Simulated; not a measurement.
Trend from Be2+ to Ra2+: ionisation energy by Delta-SCF between NIST ground configurations, and size. Calculated with a radial shooting solver on a logarithmic mesh with Libxc functionals: Dirac Kohn-Sham, PBE, spin-unpolarised, spherical densities, finite nucleus; open shells fill j = l - 1/2 first; Fermi nuclear charge, rms radius of each element as measured or else 0.836 A^(1/3) + 0.57 fm.

species  configuration  configuration of the ion  IE (eV)  NIST (eV)    kind   -e(HOMO) (eV)  outermost  <r> outermost (bohr)  r at 0.001 e/bohr^3 (bohr)
Be2+              [He]                       1s1   158.78     153.90  theory  132.28 (1s1/2)      1s1/2                 0.417                        1.47
Mg2+              [Ne]              [He] 2s2 2p5   81.079     80.144    exp.  66.603 (2p3/2)      2s1/2                 0.695                        2.21
Ca2+              [Ar]              [Ne] 3s2 3p5   51.118     50.913    exp.  42.926 (3p3/2)      3p3/2                  1.26                        2.99
Sr2+              [Kr]         [Ar] 3d10 4s2 4p5   42.849     42.884    exp.  36.129 (4p3/2)      4p3/2                  1.56                        3.34
Ba2+              [Xe]         [Kr] 4d10 5s2 5p5   35.753     35.844    exp.  30.244 (5p3/2)      5p3/2                  1.92                        3.74
Ra2+              [Rn]                  [Hg] 6p5   32.099         31  theory  27.097 (6p3/2)      6p3/2                  2.13                        3.93

Reference values: NIST Atomic Spectra Database (exp. = measured, semi-emp. = semi-empirical, theory = theoretical value adopted there). Spin polarisation and multiplet splitting are left out, so open shells lie too high by an amount that depends on their filling.

Beside tabulated values, note that spin-unpolarised runs miss the spin-polarisation part of the exchange energy of open shells.

Run times: 12 timed runs behind this needed 0.02 to 0.23 s of wall time each (median 0.1 s), on one thread (processor not recorded).
